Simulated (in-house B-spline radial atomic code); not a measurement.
# RPA and G0W0 on wB97X: Po⁵⁺

Configuration [Xe] 4f14 5d10 6s1, highest spin, mean-field start wB97X. Computed with a B-spline radial code for spherical atoms: all electrons, scalar-relativistic (spin-free one-electron X2C), finite nucleus, each spin shell either full or empty, empty states to l = 9 with an (l + 1/2)⁻⁴ tail; G0W0 by contour deformation at full frequency.

Without the two-electron picture change, the correlation of inner shells comes somewhat too large for so heavy an element.

Command:
```bash
python run_gw.py task.json out
```
Settings (radii: box in bohr, nucleus in fm):
```
Z                        84
electrons                79
configuration            [Xe] 4f14 5d10 6s1
hamiltonian              x2c
method                   wb97x
lmax                     9
rms_radius               5.5628
spin_polarised           True
box_radius               10.43
intervals                66
ion_configuration        [Xe] 4f14 5d10
```

Run time, properties included: 14 s on 1 thread of Arm Neoverse V1, with other jobs on the host.

Energies (hartree):

| term | value |
| --- | --- |
| mean-field total | -22193.86465 |
| Hartree-Fock functional on these orbitals | -22186.47660 |
| direct second order | -7.9326 |
| second-order exchange | 1.9679 |
| SOSEX correction | 1.8695 |

(1) What is the RPA correlation energy, and what remains with SOSEX?

Quasi-particle levels (eV):

| level | occupied | mean field | Σx - vxc | Σc | QP weight | G0W0 |
| --- | --- | --- | --- | --- | --- | --- |
| 6s up | yes | -69.19 | -0.25 | ? | ? | ? |
| 5d down | yes | -91.91 | -4.11 | -0.37 | 0.965 | -96.38 |
| 5d up | yes | -92.20 | -4.40 | -0.22 | 0.953 | -96.81 |
| 6s down | no | -60.03 | 3.94 | -2.86 | 0.973 | -58.95 |

G0W0 = mean field + (Σx - vxc) + Σc, with Σc (partial-wave tail included) taken at the quasi-particle energy. Only the outer levels were computed. Levels of low weight are left out.

(2) Where does G0W0 put 6s up?

(3) What does it cost to remove one electron (to [Xe] 4f14 5d10) by differences of total energies, each species on its own start (correlation terms add to the Hartree-Fock functional)?

Answers

(1) RPA gives -7.0766 hartree (-2.44 eV per electron); RPA + SOSEX gives -5.2071, and the second-order doubles -5.9648 hartree (no singles). RPA lacks exchange-type terms and so overcorrelates at short range.

(2) At -71.63 eV, with Σc = -2.19 eV and a quasi-particle weight of 0.977. The tabulated removal energy is 69.1 ± 2 eV (NIST, tabulated theory); the calculation leaves out spin-orbit coupling, Breit and QED terms, and what these don't explain is the method's own error.

(3) wB97X 70.68 eV, Hartree-Fock functional 69.09 eV, + RPA 71.36 eV, + RPA + SOSEX 70.77 eV, + second order 71.79 eV. Tabulated: 69.1 ± 2 eV (NIST, tabulated theory); the calculation leaves out spin-orbit coupling, Breit and QED terms, and what these don't explain is the method's own error.
